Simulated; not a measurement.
The numbers below are computed, except where a source is named.
Xe2+, configuration [Kr] 4d10 5s2 5p4. Level of theory: Dirac Kohn-Sham, LDA (Slater exchange, Perdew-Wang correlation), spin-unpolarised, spherical densities, point nucleus; open shells fill j = l - 1/2 first (a radial shooting solver on a logarithmic mesh with Libxc functionals).

Spin-orbit splittings of the eigenvalues, e(l+1/2) - e(l-1/2), with zeta = 2 splitting/(2l+1) and mean radii in bohr:

| shell | occ. | splitting (eV) | zeta (eV) | <r> j=l-1/2 | <r> j=l+1/2 |
|---|---|---|---|---|---|
| 2p | 6 | 324.2 | 216.1 | 0.09624 | 0.1020 |
| 3p | 6 | 61.55 | 41.04 | 0.2965 | 0.3082 |
| 3d | 10 | 13.02 | 5.210 | 0.2789 | 0.2826 |
| 4p | 6 | 12.40 | 8.267 | 0.7456 | 0.7738 |
| 4d | 10 | 2.004 | 0.8016 | 0.8693 | 0.8802 |
| 4f | 0 | 0.03553 | 0.01015 | 3.169 | 3.208 |
| 5p | 4 | 1.575 | 1.050 | 2.034 | 2.115 |

Time and hardware: the calculation behind this took 0.14 s on one thread (processor not recorded).
